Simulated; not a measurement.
The gradient vanishes at this geometry of B2H2 (point group D2h).

```xyz
4

B      0.0000     0.0000    -0.7720
B      0.0000     0.0000     0.7720
H      1.0584     0.0000     0.0000
H     -1.0584     0.0000     0.0000
```
Charge 0, spin multiplicity 1.

Q: Is this stationary point a minimum or a saddle point for PBE/def2-TZVP, restricted? Give the evidence from the Hessian.

A: First-order saddle, 1171i cm⁻¹. Modes (cm⁻¹): 1171i, 874, 1183, 1759, 2286, 2301. The lowest imaginary mode moves mainly H4, H3. Stepping along it and relaxing lowers the energy by 22.9 kcal/mol: the network is kept, and the end is three-dimensional, 5 bonds (2 B with 3 neighbours, 2 H with 2 neighbours) (that point against this one: B–H 1.39 against 1.31 Å; sorted bond angles differing by up to 27°; H–B–B–H torsions 102° against 180°), and the point group is then C2v (minimum). Another start of this set ends 23.8 kcal/mol lower than the final point (linear HB=BH; D∞h). That too is a restricted singlet, with only one of the two degenerate π orbitals filled; the ground state of linear HBBH is a triplet, which was not computed here.
